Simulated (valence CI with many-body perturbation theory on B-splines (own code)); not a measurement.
Mc65+: calculated level list

Level of theory: configuration interaction combined with many-body perturbation theory (CI+MBPT): four valence electrons over a frozen Dirac-Fock core [Kr] 4d10, a basis of 7 s, 7 p, 7 d, 7 f, 4 g, 2 h functions for each j, with the one-electron correlation potential Σ1 (screened to all orders), the two-electron term Σ2, the three-electron term Σ3, Breit, model QED; selected single and double excitations, second order for the rest, scaled by the run's own slope (own B-spline code, finite nucleus).

The last digits are not significant, and no measured levels were compared; by estimate large intervals hold to a few tenths of a per cent, small ones and those within an open d or f shell to about a per cent. The list stops below the first excitations out of the core. The start configuration was taken from a lighter ion of the sequence.

Levels 1 to 45 of 107, with energies above the lowest level, (4f5/2^4) J=4. "Leading %" is the weight of the configuration and term that name the level; weights of strongly mixed levels are sums over their largest components and can fall short. In the jj column 3d3/2^4 stands for four electrons in 3d with j = 3/2.

| No. | Configuration | Term | J | E (eV) | Leading % | g | Leading jj |
| --- | --- | --- | --- | --- | --- | --- | --- |
| 1 | 4f⁴ | ³H | 4 | 0.00 | 41 | 0.802 | 4f5/2^4 (98 %) |
| 2 | 4f⁴ | ³F | 2 | 7.61 | 40 | 0.846 | 4f5/2^4 (99 %) |
| 3 | 4f⁴ | ³P | 0 | 25.02 | 61 |  | 4f5/2^4 (99 %) |
| 4 | 4f⁴ | ⁵I | 5 | 45.70 | 62 | 0.949 | 4f5/2^3 4f7/2 (99 %) |
| 5 | 4f⁴ | ⁵I | 4 | 49.82 | 38 | 0.936 | 4f5/2^3 4f7/2 (98 %) |
| 6 | 4f⁴ | ⁵F | 1 | 52.01 | 55 | 0.288 | 4f5/2^3 4f7/2 (99 %) |
| 7 | 4f⁴ | ³K | 6 | 52.85 | 44 | 0.956 | 4f5/2^3 4f7/2 (97 %) |
| 8 | 4f⁴ | ³L | 7 | 53.53 | 39 | 0.970 | 4f5/2^3 4f7/2 (98 %) |
| 9 | 4f⁴ | ³M | 8 | 53.99 | 36 | 0.980 | 4f5/2^3 4f7/2 (99 %) |
| 10 | 4f⁴ | ³G | 3 | 54.02 | 48 | 0.927 | 4f5/2^3 4f7/2 (100 %) |
| 11 | 4f⁴ | ⁵G | 2 | 54.61 | 37 | 0.788 | 4f5/2^3 4f7/2 (99 %) |
| 12 | 4f⁴ | ³F | 3 | 55.74 | 36 | 1.073 | 4f5/2^3 4f7/2 (100 %) |
| 13 | 4f⁴ | ³P | 2 | 57.87 | 30 | 1.252 | 4f5/2^3 4f7/2 (98 %) |
| 14 | 4f⁴ | ³I | 5 | 60.63 | 25 | 1.030 | 4f5/2^3 4f7/2 (98 %) |
| 15 | 4f⁴ | ³F | 4 | 65.27 | 30 | 1.089 | 4f5/2^3 4f7/2 (98 %) |
| 16 | 4f⁴ | ⁵D | 1 | 69.24 | 54 | 1.489 | 4f5/2^3 4f7/2 (99 %) |
| 17 | 4f⁴ | ³H | 6 | 73.07 | 28 | 1.025 | 4f5/2^3 4f7/2 (98 %) |
| 18 | 4f⁴ | ³G | 4 | 73.48 | 25 | 1.047 | 4f5/2^3 4f7/2 (95 %) |
| 19 | 4f⁴ | ³F | 3 | 77.98 | 29 | 1.105 | 4f5/2^3 4f7/2 (96 %) |
| 20 | 4f⁴ | ³H | 5 | 78.12 | 28 | 1.058 | 4f5/2^3 4f7/2 (94 %) |
| 21 | 4f⁴ | ⁵D | 2 | 78.34 | 25 | 1.203 | 4f5/2^3 4f7/2 (94 %) |
| 22 | 4f⁴ | ⁵I | 6 | 95.28 | 66 | 1.025 | 4f5/2^2 4f7/2^2 (98 %) |
| 23 | 4f⁴ | ⁵I | 7 | 99.50 | 43 | 1.039 | 4f5/2^2 4f7/2^2 (97 %) |
| 24 | 4f⁴ | ³M | 8 | 100.98 | 39 | 1.047 | 4f5/2^2 4f7/2^2 (98 %) |
| 25 | 4f⁴ | ³H | 4 | 102.12 | 24 | 0.990 | 4f5/2^2 4f7/2^2 (99 %) |
| 26 | 4f⁴ | ⁵I | 5 | 102.12 | 23 | 1.079 | 4f5/2^2 4f7/2^2 (98 %) |
| 27 | 4f⁴ | ⁵F | 2 | 103.44 | 61 | 0.979 | 4f5/2^2 4f7/2^2 (99 %) |
| 28 | 4f⁴ | ³G | 3 | 104.02 | 42 | 0.962 | 4f5/2^2 4f7/2^2 (99 %) |
| 29 | 4f⁴ | ³P | 1 | 105.59 | 62 | 0.997 | 4f5/2^2 4f7/2^2 (99 %) |
| 30 | 4f⁴ | ³M | 9 | 105.65 | 74 | 1.025 | 4f5/2^2 4f7/2^2 (100 %) |
| 31 | 4f⁴ | ⁵S | 2 | 105.89 | 44 | 1.325 | 4f5/2^2 4f7/2^2 (98 %) |
| 32 | 4f⁴ | ³L | 8 | 106.64 | 57 | 1.006 | 4f5/2^2 4f7/2^2 (99 %) |
| 33 | 4f⁴ | ³F | 4 | 107.37 | 40 | 1.202 | 4f5/2^2 4f7/2^2 (99 %) |
| 34 | 4f⁴ | ³I | 6 | 108.68 | 39 | 1.019 | 4f5/2^2 4f7/2^2 (99 %) |
| 35 | 4f⁴ | ³P | 0 | 108.75 | 89 |  | 4f5/2^2 4f7/2^2 (99 %) |
| 36 | 4f⁴ | ³H | 5 | 108.99 | 34 | 1.021 | 4f5/2^2 4f7/2^2 (98 %) |
| 37 | 4f⁴ | ⁵G | 4 | 109.04 | 43 | 1.098 | 4f5/2^2 4f7/2^2 (96 %) |
| 38 | 4f⁴ | ³F | 2 | 109.17 | 37 | 0.719 | 4f5/2^2 4f7/2^2 (99 %) |
| 39 | 4f⁴ | ³I | 7 | 110.24 | 33 | 1.024 | 4f5/2^2 4f7/2^2 (98 %) |
| 40 | 4f⁴ | ³F | 3 | 110.28 | 35 | 1.160 | 4f5/2^2 4f7/2^2 (98 %) |
| 41 | 4f⁴ | ¹I | 6 | 111.45 | 33 | 1.054 | 4f5/2^2 4f7/2^2 (97 %) |
| 42 | 4f⁴ | ¹N | 10 | 112.91 | 62 | 1.027 | 4f5/2^2 4f7/2^2 (99 %) |
| 43 | 4f⁴ | ³H | 4 | 115.01 | 40 | 1.085 | 4f5/2^2 4f7/2^2 (99 %) |
| 44 | 4f⁴ | ³H | 5 | 115.49 | 31 | 1.057 | 4f5/2^2 4f7/2^2 (96 %) |
| 45 | 4f⁴ | ³K | 6 | 116.43 | 42 | 1.055 | 4f5/2^2 4f7/2^2 (98 %) |

Where two levels of one J and parity lie close, their mixing, g and order are uncertain.

The ionisation energy to 4f³ ⁴I°9/2 of the next ion comes out as 4416.2 eV. All 107 levels together are meant to be complete up to 350.46 eV.

Cost: the run behind this needed 86 s of wall time on one thread of Intel Xeon at 2.3 GHz. The host was shared with other jobs, which can slow a run.
